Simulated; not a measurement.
The gradient vanishes at this geometry of ClGe2H3.

```xyz
6

Ge     1.5538    -1.1200    -0.4635
Ge    -0.6930    -0.0366    -0.0747
Cl     2.6653     0.5130     0.4828
H     -1.8682    -0.8806    -0.6119
H     -0.7408     1.3400    -0.7672
H     -0.9172     0.1843     1.4345
```
Charge 0, spin multiplicity 1.

Task: Minimum or saddle, according to PBE0/def2-TZVP, restricted?

Result: Minimum. Vibrational wavenumbers (cm⁻¹): 46, 100, 235, 322, 395, 414, 768, 868, 874, 2113, 2128, 2131.
